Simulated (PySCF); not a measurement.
**Computed spin Hamiltonian**

Compound: C₇H₁₂N (doublet state).
Structure used (GFN2-xTB), in Å, numbered top down from 1:
```xyz
20
C7H12N angstrom
C      3.4865   -0.4736   -0.4467
C      2.3665   -0.9695    0.0442
C      1.0014   -0.4372   -0.2471
C      0.2918    0.0163    1.0388
C     -1.0954    0.5283    0.7330
C     -1.2687    1.8660    0.4956
C     -2.1045   -0.4268    0.6626
N     -3.4350   -0.1525    0.4280
H      3.4847    0.3679   -1.1203
H      4.4521   -0.8848   -0.2043
H      2.3970   -1.8143    0.7213
H      0.4008   -1.2203   -0.7200
H      1.0658    0.4042   -0.9392
H      0.2355   -0.8251    1.7324
H      0.8816    0.8045    1.5089
H     -0.4400    2.5462    0.5577
H     -2.2246    2.2968    0.2558
H     -1.8852   -1.4603    0.8811
H     -3.6246    0.7496    0.0196
H     -3.9909   -0.9046    0.0531
```

The hyperfine couplings belong to this conformer and change with its torsions.

As a line formula: `C(CC=C)C([CH]N)=C` [radical].

Computed, not measured: UKS B3LYP, pcH-1 on C H N, non-relativistic, mean-field spin-orbit, GIAO (PySCF). The structure is a single GFN2-xTB conformer in the gas phase; no vibrational or solvent corrections. Couplings are sensitive to structure, and on GFN2-xTB geometries they can be far from those on DFT ones. Stability of the SCF solution: not tested.

```
g1, g2, g3                      : 2.00218, 2.00277, 2.00317
g_iso                           : 2.00271
Form of g                       : rhombic: the two nearest values differ by 40 % of g3 − g1
⟨S²⟩                            : 0.7694 (exact 0.7500)
α and β electrons               : 31, 30
HOMO–LUMO gap, α and β orbitals : 4.55, 4.97 eV
```

Hyperfine couplings atom by atom, in 10⁻⁴ cm⁻¹; T1 to T3 are the principal values of the dipolar part (1 × 10⁻⁴ cm⁻¹ = 2.998 MHz):

```json
{"atom": "C1", "isotope": "13C", "a_iso": "0.1", "T1": "-0.1", "T2": "0.0", "T3": "0.1", "Mulliken spin population": "0.00"}
{"atom": "C2", "isotope": "13C", "a_iso": "-0.2", "T1": "-0.1", "T2": "0.0", "T3": "0.1", "Mulliken spin population": "0.00"}
{"atom": "C3", "isotope": "13C", "a_iso": "-2.2", "T1": "-0.5", "T2": "0.0", "T3": "0.5", "Mulliken spin population": "0.00"}
{"atom": "C4", "isotope": "13C", "a_iso": "1.1", "T1": "-0.3", "T2": "0.0", "T3": "0.3", "Mulliken spin population": "0.01"}
{"atom": "C5", "isotope": "13C", "a_iso": "-13.6", "T1": "-6.9", "T2": "2.6", "T3": "4.3", "Mulliken spin population": "-0.20"}
{"atom": "C6", "isotope": "13C", "a_iso": "15.1", "T1": "-14.6", "T2": "-14.0", "T3": "28.6", "Mulliken spin population": "0.60"}
{"atom": "C7", "isotope": "13C", "a_iso": "14.7", "T1": "-15.6", "T2": "-15.1", "T3": "30.6", "Mulliken spin population": "0.55"}
{"atom": "N8", "isotope": "14N", "a_iso": "5.6", "T1": "-2.8", "T2": "-2.7", "T3": "5.5", "Mulliken spin population": "0.13"}
{"atom": "H9", "isotope": "1H", "a_iso": "0.0", "T1": "-0.1", "T2": "-0.1", "T3": "0.3", "Mulliken spin population": "0.00"}
{"atom": "H10", "isotope": "1H", "a_iso": "0.0", "T1": "-0.1", "T2": "-0.1", "T3": "0.2", "Mulliken spin population": "0.00"}
{"atom": "H11", "isotope": "1H", "a_iso": "0.0", "T1": "-0.2", "T2": "-0.2", "T3": "0.3", "Mulliken spin population": "0.00"}
{"atom": "H12", "isotope": "1H", "a_iso": "1.0", "T1": "-0.7", "T2": "-0.4", "T3": "1.1", "Mulliken spin population": "0.00"}
{"atom": "H13", "isotope": "1H", "a_iso": "0.5", "T1": "-0.6", "T2": "-0.2", "T3": "0.9", "Mulliken spin population": "0.00"}
{"atom": "H14", "isotope": "1H", "a_iso": "-1.2", "T1": "-0.8", "T2": "-0.6", "T3": "1.3", "Mulliken spin population": "0.00"}
{"atom": "H15", "isotope": "1H", "a_iso": "-1.5", "T1": "-0.7", "T2": "-0.4", "T3": "1.0", "Mulliken spin population": "0.00"}
{"atom": "H16", "isotope": "1H", "a_iso": "-11.9", "T1": "-7.3", "T2": "0.1", "T3": "7.1", "Mulliken spin population": "-0.03"}
{"atom": "H17", "isotope": "1H", "a_iso": "-11.2", "T1": "-6.0", "T2": "-0.3", "T3": "6.3", "Mulliken spin population": "-0.03"}
{"atom": "H18", "isotope": "1H", "a_iso": "-12.4", "T1": "-7.5", "T2": "-0.3", "T3": "7.7", "Mulliken spin population": "-0.03"}
{"atom": "H19", "isotope": "1H", "a_iso": "0.0", "T1": "-2.3", "T2": "-1.5", "T3": "3.8", "Mulliken spin population": "0.00"}
{"atom": "H20", "isotope": "1H", "a_iso": "3.1", "T1": "-3.3", "T2": "-1.5", "T3": "4.7", "Mulliken spin population": "0.00"}
```

Largest spin populations (Mulliken): C6 (+0.60), C7 (+0.55), C5 (-0.20) and N8 (+0.13). The positive populations add up to 1.29 and the negative ones to -0.29, together 2S = 1. The angles at C6 add up to 360.0°, so it is planar.

C7, the radical centre as drawn in `C=CCCC(=C)[CH]N`, holds a spin population of +0.55 out of 1.

Axes: g2 points within 9° of the C6–H17 bond and g3 points within 15° of the C5–C7 bond.

Under fast tumbling the dipolar parts average out, and these isotropic splittings remain (the largest six): 1 × 1H (H18, I = 1/2, 2 lines) with 1.33 mT, 1 × 1H (H16, I = 1/2, 2 lines) with 1.28 mT, 1 × 1H (H17, I = 1/2, 2 lines) with 1.20 mT, 1 × 14N (N8, I = 1, 3 lines) with 0.60 mT, 2 × 1H (H19/H20, I = 1/2, 3 lines) with 0.17 mT and 2 × 1H (H14/H15, I = 1/2, 3 lines) with 0.15 mT.

Means are taken over nuclei equivalent by connectivity, which assumes that they swap fast. The 1H value of +4.6 MHz is a mean of couplings from 0.0 to 9.3 MHz in this one geometry, not an average over conformers.

The 13C coupling of C6 (45.4 MHz) shows only in satellite lines or after enrichment, since that isotope makes up about 1.07 % of natural carbon.

Examples of negative spin density at the nucleus (bohr⁻³): C5 (-0.0361), H18 (-0.0083) and H16 (-0.0080).

Timing: the PySCF run behind this (20 atoms in its input) took 97 s of wall time on one thread of Arm Neoverse V1, with a peak memory of 1.1 GiB. The host was shared, so the time is rough.
